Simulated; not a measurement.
Reactions of BH5O2SiTe (`OB(O)[Te][SiH3]`).

Isolated molecules relaxed with PBE0-D4/def2-TZVP; ΔE leaves out vibrations. CBS: MP2 limit from def2 TZ/QZ plus the TZ coupled-cluster correction, frozen cores. This one scheme is used for every species. DFT in def2-TZVPP. def2 core potentials past Kr. For Sn, Te outer-core shells are correlated without core-valence functions, which leaves a few kJ/mol of doubt a bond. One conformer a species, not always the lowest.

```csv
reaction,ωB97X-V (kcal/mol)
`OB(O)[Te][SiH3]` + acetaldehyde → `CC(=O)[Te][SiH3]` + `OBO`,10.7
`OB(O)[Te][SiH3]` + silanol → `OB(O)O[SiH3]` + `[SiH3][TeH]`,-22.0
`OB(O)[Te][SiH3]` + `CO[SiH](O)Cl` → `CO[SiH](Cl)O[SiH3]` + `OB(O)[TeH]`,-9.2
`OB(O)[Te][SiH3]` + `ClC[TeH]` → `[SiH3][Te]CCl` + `OB(O)[TeH]`,2.1
`OB(O)[Te][SiH3]` + H–F → `OB(O)F` + `[SiH3][TeH]`,-25.4
`OB(O)[Te][SiH3]` + `C[SiH2]C=O` → `O=CB(O)O` + `C[SiH2][Te][SiH3]`,-12.6
`OB(O)[Te][SiH3]` + `CC[TeH]` → `CC[Te]B(O)O` + `[SiH3][TeH]`,-0.1
`OB(O)[Te][SiH3]` + SiH₄ → `[SiH3][TeH]` + `OB(O)[SiH3]`,16.9
`OB(O)[Te][SiH3]` + `[OH][Sn][F]` → `[F][Sn][O][SiH3]` + `OB(O)[TeH]`,-11.3
`OB(O)[Te][SiH3]` + `O[SiH2][AlH2]` → `[AlH2][SiH2]O[SiH3]` + `OB(O)[TeH]`,-9.0
```

Question: Give the CCSD(T)/CBS values in the same order. (Best estimate.)

Answer: the program gave: 9.7, -20.6, -8.6, 1.9, -22.5, -12.9, -0.1, 18.3, -10.5, -8.4 kcal/mol.

Largest T1 diagnostic: 0.018, for `[OH][Sn][F]`.

Wall-clock times of runs on species here (2 to 13 atoms): PBE0-D4/def2-TZVPP single point (25 runs), 0.15 to 11 s each on 2 to 4 threads, plus one NVIDIA H100 GPU for 2 of the runs; PBE0-D4/def2-TZVP vibrational analysis (18 runs), 1.2 s to 2.9 min each on 2 to 4 threads. They ran on various AMD EPYC, Arm Neoverse and Intel Xeon processors (where recorded). Some hosts and some GPUs were shared with other jobs. The program was a development build.
